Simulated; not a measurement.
Task: The mean radii <r> (bohr) of the occupied orbitals of an atom or ion are listed with their occupations. Method: scalar-relativistic Kohn-Sham, SCAN, spin-polarised, spherical densities, finite nucleus; meta-GGA in the generalised Kohn-Sham scheme; Fermi nuclear charge, rms radius of each element as measured or else 0.836 A^(1/3) + 0.57 fm; computed with a radial shooting solver on a logarithmic mesh with Libxc functionals.

| orbital | occ. | <r> |
|---|---|---|
| 1s up | 1 | 0.01554 |
| 1s down | 1 | 0.01554 |
| 2s up | 1 | 0.06536 |
| 2s down | 1 | 0.06536 |
| 2p up | 3 | 0.05967 |
| 2p down | 3 | 0.05967 |
| 3s up | 1 | 0.1686 |
| 3s down | 1 | 0.1686 |
| 3p up | 3 | 0.1710 |
| 3p down | 3 | 0.1710 |
| 3d up | 5 | 0.1552 |
| 3d down | 5 | 0.1552 |
| 4s up | 1 | 0.3699 |
| 4s down | 1 | 0.3699 |
| 4p up | 3 | 0.3950 |
| 4p down | 3 | 0.3950 |
| 4d up | 5 | 0.4142 |
| 4d down | 5 | 0.4142 |
| 4f up | 7 | 0.4291 |
| 4f down | 7 | 0.4290 |
| 5s up | 1 | 0.8107 |
| 5s down | 1 | 0.8119 |
| 5p down | 3 | 0.9209 |
| 5p up | 3 | 0.9208 |
| 5d up | 5 | 1.178 |
| 5d down | 5 | 1.166 |
| 6s up | 1 | 2.049 |
| 6s down | 1 | 1.993 |
| 6p up | 3 | 2.583 |

Name the element and its charge. Open shells, if any, are filled with parallel spins first.

Result: Z = 84, polonium, charge +1: Po+ in [Hg] 6p3. The 1s radius gives Z: for a bare nucleus <r> = (2 gamma + 1)/(2Z) with gamma = sqrt(1 - (Z/c)^2), 0.01536 bohr for Z = 84, and screening makes it slightly larger (0.01554 here). The occupations add up to 83, and the charge is Z minus that.

Cost: the run behind this took 0.32 s (wall time) on one thread (processor not recorded).
